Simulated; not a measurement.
Values are calculated unless marked as measured or tabulated.
The germanium ion Ge4+, 28 electrons, occupied as [Ar] 3d10. Level of theory: Dirac Kohn-Sham, PBE, spin-unpolarised, spherical densities, point nucleus (a radial shooting solver on a logarithmic mesh with Libxc functionals).

Spin-orbit splittings of the eigenvalues, e(l+1/2) - e(l-1/2), with zeta = 2 splitting/(2l+1) and mean radii in bohr:

shell,occ.,splitting (eV),zeta (eV),<r> j=l-1/2,<r> j=l+1/2
2p,6,31.89,21.26,0.1812,0.1848
3p,6,4.284,2.856,0.6385,0.6490
3d,10,0.5984,0.2394,0.7143,0.7188

Cost: the calculation behind this needed 0.12 s (wall time) on one thread (processor not recorded).
